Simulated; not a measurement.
Consider the formal exchange of groups at a B–C bond: `NBC(N)S` + `C=N` → `N=CBN` + `NCS`.

Calculated with an electronic-structure code (gas phase, PBE0-D4/def2-TZVP geometries, no zero-point term in ΔE). CCSD(T)/CBS is the MP2 limit (def2-TZVPP, def2-QZVPP) plus CCSD(T) − MP2 in def2-TZVPP, frozen cores. This one scheme is used for every species. Functionals use def2-TZVPP. HSE06 is defined as in plane-wave codes. Each species was taken in one conformer, which may not be the lowest.

```csv
level,ΔE (eV)
BLYP-D4,-0.02
HSE06,-0.06
CAM-B3LYP,-0.09
CCSD(T)/def2-TZVPP,-0.03
```

Problem. What does CCSD(T)/CBS give? (Estimate.)

Solution. The program gave: -0.04 eV. The listed levels differ from it by 0.02, -0.02, -0.05, 0.01 eV.

Largest T1 diagnostic among the species: 0.013.

Leaving LDA and LC-ωPBE aside and taking each functional with its dispersion term where it has one, the values, not all of them listed here, spread over 0.06 eV, from B2PLYP to revPBE-D4. LDA lies +0.07 eV from PBE without D4. The D4 term adds +0.07 eV with B3LYP and +0.04 eV with PBE0; it sums over pairs of atoms, weighted by their polarisabilities, and B3LYP, whose exchange is more repulsive, gets the larger term.

B3LYP here is the variant with VWN-RPA as its local correlation; programs differ in this.

CCSD(T)/CBS has its own doubt, a few kJ/mol and more with outer-core shells, so smaller differences from it don't rank the levels.

Wall-clock times of runs on species here (5 to 12 atoms): revPBE-D4/def2-TZVPP single point (4 runs), 1.1 to 2.2 s each; PBE0-D4/def2-TZVP vibrational analysis (4 runs), 11 s to 2.5 min each. They ran on 2 to 4 threads of Arm Neoverse V1 or Arm Neoverse V2 (where recorded). Some hosts were shared, so the times are rough. The program was a development build.
